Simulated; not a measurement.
Values are calculated unless marked as measured or tabulated.
No30+, 72 electrons, occupied as [Xe] 4f14 5d4 (the NIST ground configuration).

Code: a radial shooting solver on a logarithmic mesh with Libxc functionals. Model: scalar-relativistic Kohn-Sham, LDA (Slater exchange, VWN5 correlation), spin-polarised, spherical densities, finite nucleus; open shells are filled with parallel spins first (spin-orbit coupling, left out, can overturn this in heavy ions); Fermi nuclear charge, rms radius 5.9 fm (estimated from 0.836 A^(1/3) + 0.57 fm).

Energy parts (eV):
part                       energy
total                  -983570.77
kinetic                1217395.52
electron-nucleus      -2481447.51
Hartree                 294563.25
exchange-correlation    -14082.04

Orbitals (lengths in bohr, moments of r in powers of bohr; <r^-3> diverges for s and p1/2; r(90%) holds 90 % of the orbital's charge):
| orbital | occ. | eigenvalue (eV) | r(90%) | <r> | <r^-3> | <r^2> |
|---|---|---|---|---|---|---|
| 1s up | 1 | -150712.5 | 0.0218 | 0.01162 | - | 0.0001929 |
| 1s down | 1 | -150712.5 | 0.0218 | 0.01162 | - | 0.0001929 |
| 2s up | 1 | -30075.92 | 0.0766 | 0.04872 | - | 0.002841 |
| 2s down | 1 | -30074.46 | 0.0766 | 0.04872 | - | 0.002841 |
| 2p up | 3 | -24134.58 | 0.0770 | 0.04692 | 74660 | 0.002707 |
| 2p down | 3 | -24133.24 | 0.0770 | 0.04692 | 74660 | 0.002707 |
| 3s up | 1 | -8476.215 | 0.186 | 0.1261 | - | 0.01824 |
| 3s down | 1 | -8475.372 | 0.186 | 0.1261 | - | 0.01824 |
| 3p up | 3 | -6863.473 | 0.199 | 0.1328 | 18910 | 0.02048 |
| 3p down | 3 | -6862.594 | 0.199 | 0.1328 | 18910 | 0.02048 |
| 3d up | 5 | -5683.199 | 0.188 | 0.1215 | 1890 | 0.01722 |
| 3d down | 5 | -5681.999 | 0.188 | 0.1215 | 1890 | 0.01722 |
| 4s up | 1 | -2894.392 | 0.384 | 0.2691 | - | 0.08172 |
| 4s down | 1 | -2892.947 | 0.384 | 0.2691 | - | 0.08171 |
| 4p up | 3 | -2365.901 | 0.423 | 0.2940 | 5328 | 0.09809 |
| 4p down | 3 | -2364.440 | 0.423 | 0.2940 | 5328 | 0.09802 |
| 4d up | 5 | -1914.215 | 0.445 | 0.3024 | 498.1 | 0.1050 |
| 4d down | 5 | -1912.520 | 0.445 | 0.3023 | 498.4 | 0.1048 |
| 4f up | 7 | -1466.743 | 0.440 | 0.2889 | 116.9 | 0.09633 |
| 4f down | 7 | -1465.054 | 0.440 | 0.2886 | 117.1 | 0.09608 |
| 5s up | 1 | -1272.733 | 0.729 | 0.5222 | - | 0.3039 |
| 5s down | 1 | -1266.879 | 0.728 | 0.5213 | - | 0.3029 |
| 5p up | 3 | -1085.493 | 0.808 | 0.5768 | 1659 | 0.3716 |
| 5p down | 3 | -1078.893 | 0.807 | 0.5761 | 1668 | 0.3709 |
| 5d up | 4 | -909.5824 | 0.882 | 0.6235 | 150.1 | 0.4369 |
| 5d down | 0 | -902.7750 | 0.882 | 0.6234 | 150.5 | 0.4368 |

The highest occupied level is 5d up at -909.58 eV. The density falls to 0.001 e/bohr^3 at r = 1.44 bohr. For comparison, the ionisation energy in NIST's Atomic Spectra Database is 934 eV (theoretical). In exact Kohn-Sham theory the highest level is minus the ionisation energy, but local and semilocal functionals leave it too shallow, through self-interaction and a potential that decays too fast; potentials with the right tail come closer. Spin moment in Bohr magnetons: 4.

Run time: the calculation behind this took 0.26 s of wall time on one thread (processor not recorded).
